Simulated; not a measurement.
A set of 12 reactions (group exchange), with CCSD(T)/CBS values in kJ/mol:

| reaction | ΔE |
| --- | --- |
| `[SnH3][I]` + `CC1=NC1` → `CC1=N[CH]1[SnH3]` + HI | 139.9 |
| `N#[C][GeH3]` + `C[SiH2]C` → `C[SiH2][CH2][GeH3]` + `C#N` | 30.5 |
| `C=[C]([AlH2])BO` + `FC[SiH3]` → `OBC(F)[SiH3]` + `C=[CH][AlH2]` | 5.4 |
| `C=C[SiH]([SiH3])[SiH3]` + `[SiH3][S][GeH3]` → `C=C[SiH2][S][GeH3]` + `[SiH3][SiH2][SiH3]` | -10.3 |
| `CC(O)O[SiH3]` + `CSCS` → `CSC([SiH3])S` + `CC(O)O` | 85.4 |
| `BCl` + `NC[CH2][ZnH]` → `Cl[BH][ZnH]` + `CCN` | 11.4 |
| `CCOC=O` + `CCC` → `CCC(C)C` + `O=CO` | -35.2 |
| `CNC#CCF` + `CF` → `FCC#CCF` + CH₃NH₂ | -16.9 |
| `C[SiH](N)O[SiH3]` + `N=C(O)S` → `C[SiH](S)O[SiH3]` + `N=C(N)O` | -19.4 |
| `[SiH3][Si]1([SiH3])BC1` + `[CH2]1[NH][AlH]1` → `[SiH3][CH]1[NH][AlH]1` + `[SiH3][SiH]1BC1` | 9.4 |
| `[SiH3]C[CH2][GeH3]` + `C#CNCN` → `NCN[SiH3]` + `C#CC[CH2][GeH3]` | -82.7 |
| `C[Si](O)([SiH3])Cl` + CH₄ → `C[Si](C)(O)[SiH3]` + HCl | 117.4 |

Program: an electronic-structure code. Geometries: PBE0-D4/def2-TZVP. ΔE: electronic, gas phase. CCSD(T)/CBS is the MP2 limit (def2-TZVPP, def2-QZVPP) plus CCSD(T) − MP2 in def2-TZVPP, frozen cores. This one scheme is used for every species. DFT in def2-TZVPP. B3LYP here is the variant with VWN-RPA as its local correlation; programs differ in this. def2 core potentials past Kr. For Ge, I, Sn outer-core shells are correlated without core-valence functions, which leaves a few kJ/mol of doubt a bond. Scalar relativity is left out up to krypton. Each species was taken in one conformer, which may not be the lowest. Close contacts that the SMILES don't draw, and that count in the energies: Zn···N 2.48 Å in `NC[CH2][ZnH]`.

(1) Give the mean, mean absolute and largest difference (level minus CCSD(T)/CBS, kJ/mol) for: r2SCAN-D4, PBE0-D4, ωB97X-V, ωB97M-V, B2PLYP, PBE, B3LYP, HF/def2-TZVPP, MP2/def2-TZVPP, SCS-MP2/def2-TZVPP, CCSD/def2-TZVPP, CCSD(T)/def2-TZVPP, MP2/def2-QZVPP, CCSD/CBS(def2). (An estimate is asked.)

The largest T1 diagnostic in the set is 0.016, for `O=CO` (customary mark 0.02).

CCSD(T)/CBS is a level of theory with its own doubt, and the functionals carry their triple-zeta basis error, so these figures describe this set and don't rank the functionals.

## Answers

(1) The calculation gave: 
| level | mean | mean absolute | largest |
| --- | --- | --- | --- |
| r2SCAN-D4 | 3.6 | 4.7 | 13.3 |
| PBE0-D4 | 1.9 | 5.6 | 16.5 |
| ωB97X-V | 1.9 | 3.6 | 8.5 |
| ωB97M-V | 0.7 | 2.9 | 7.2 |
| B2PLYP | 3.6 | 4.1 | 10.1 |
| PBE | 3.3 | 7.6 | 21.5 |
| B3LYP | 5.3 | 7.1 | 14.8 |
| HF/def2-TZVPP | 6.5 | 11.6 | 27.8 |
| MP2/def2-TZVPP | 0.2 | 3.0 | 9.6 |
| SCS-MP2/def2-TZVPP | 0.9 | 3.4 | -7.2 |
| CCSD/def2-TZVPP | -0.2 | 2.3 | -7.9 |
| CCSD(T)/def2-TZVPP | -0.5 | 2.3 | -12.6 |
| MP2/def2-QZVPP | 0.5 | 2.5 | 7.6 |
| CCSD/CBS(def2) | 0.3 | 1.7 | 4.6 |

Wall times of runs on species here (2 to 17 atoms): PBE0-D4/def2-TZVPP single point (48 runs), 0.2 to 21 s each on 2 to 4 threads, plus one NVIDIA H100 GPU for 8 of the runs; CCSD(T)/def2-QZVPP single point (7 runs), 0.95 s to 8 min each on 2 threads; B97M-V/def2-TZVPP single point (33 runs), 0.7 to 17 s each on 2 to 4 threads, plus one NVIDIA H100 GPU for 2 of the runs; wB97M-V/def2-TZVPP single point (48 runs), 0.8 to 23 s each on 2 to 4 threads, plus one NVIDIA H100 GPU for 8 of the runs; PBE0-D4/def2-TZVP relaxation (48 runs), 0.65 s to 6.5 min each on 2 to 4 threads, plus one NVIDIA H100 GPU for 8 of the runs; PBE0-D4/def2-TZVP vibrational analysis (32 runs), 1.5 s to 3.7 min each on 2 to 4 threads, plus one NVIDIA H100 GPU for one of the runs. They ran on various AMD EPYC, Arm Neoverse and Intel Xeon processors (where recorded). Some hosts and some GPUs were shared with other jobs. The program was a development build.
